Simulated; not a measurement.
Reactions of `[GeH3][SiH]1CO1`.

Computed with an electronic-structure code on PBE0-D4/def2-TZVP structures; ΔE is electronic, products minus reactants. CCSD(T)/CBS is the MP2 limit (def2-TZVPP, def2-QZVPP) plus CCSD(T) − MP2 in def2-TZVPP, frozen cores. This one scheme is used for every species, atoms too. Functionals use def2-TZVPP. Open shells (•) are unrestricted, without spin–orbit coupling. Spin–orbit coupling would lower the free atoms: a little for C, O, Si; clearly for Ge. Elements past krypton have def2 core potentials. For Br, Ge, Se, Te outer-core shells are correlated without core-valence functions, so the limit isn't a true one: a few kJ/mol of doubt a bond, and 10 to 20 or more in all where bonds break to atoms. Scalar relativity is left out up to krypton. Each species was taken in one conformer, which may not be the lowest.

```
                                                                               reaction  CCSD(T)/CBS(def2) (kJ/mol)
                                         `[GeH3][SiH]1CO1` → C• + Ge• + 6 H• + O• + Si•                        3247
`[GeH3][SiH]1CO1` + `[CH3][GeH2][AlH][Cl]` → `[CH3][GeH2][GeH3]` + `[Cl][AlH][SiH]1CO1`                           7
                                            `[GeH3][SiH]1CO1` → `[SiH3][GeH]1[CH2][O]1`                          52
                  `[GeH3][SiH]1CO1` + `BCC[SiH3]` → `B[SiH]1CO1` + `[SiH3]C[CH2][GeH3]`                           ?
                                              `[GeH3][SiH]1CO1` → `O[CH]1[SiH2][GeH2]1`                         109
               `[GeH3][SiH]1CO1` + `[Se]=C[TeH]` → `[TeH][SiH]1CO1` + `[GeH3][CH]=[Se]`                           ?
                                               `[GeH3][SiH]1CO1` → `O=[CH][GeH2][SiH3]`                          33
                                           `[GeH3][SiH]1CO1` → `[OH][GeH]1[CH2][SiH2]1`                         -22
                                         `[GeH3][SiH]1CO1` + HBr → `Br[SiH]1CO1` + GeH₄                           ?
                                          `[GeH3][SiH]1CO1` + H–F → `F[SiH]1CO1` + GeH₄                        -122
```

Q: Fill in the missing values. (Best estimate.)

A: the program gave: `[GeH3][SiH]1CO1` + `BCC[SiH3]` → `B[SiH]1CO1` + `[SiH3]C[CH2][GeH3]`: +48.3 kJ/mol; `[GeH3][SiH]1CO1` + `[Se]=C[TeH]` → `[TeH][SiH]1CO1` + `[GeH3][CH]=[Se]`: -46.1 kJ/mol; `[GeH3][SiH]1CO1` + HBr → `Br[SiH]1CO1` + GeH₄: -81.7 kJ/mol.

Largest T1 diagnostic: 0.018, for `B[SiH]1CO1`.

Wall times of runs on species here (2 to 14 atoms): PBE0-D4/def2-TZVPP single point (19 runs), 0.15 to 4.2 s each on 2 to 4 threads, plus one NVIDIA H100 GPU for one of the runs; MP2/def2-QZVPP single point (16 runs), 4.9 to 28 s each on 2 to 4 threads, plus one NVIDIA H100 GPU for one of the runs; PBE0-D4/def2-TZVP relaxation (19 runs), 0.76 to 59 s each on 2 to 4 threads, plus one NVIDIA H100 GPU for one of the runs; PBE0-D4/def2-TZVP vibrational analysis (10 runs), 1.2 s to 2.6 min each on 2 to 4 threads. They ran on various AMD EPYC, Arm Neoverse and Intel Xeon processors (where recorded). Some hosts and some GPUs were shared, and the program was a development build.
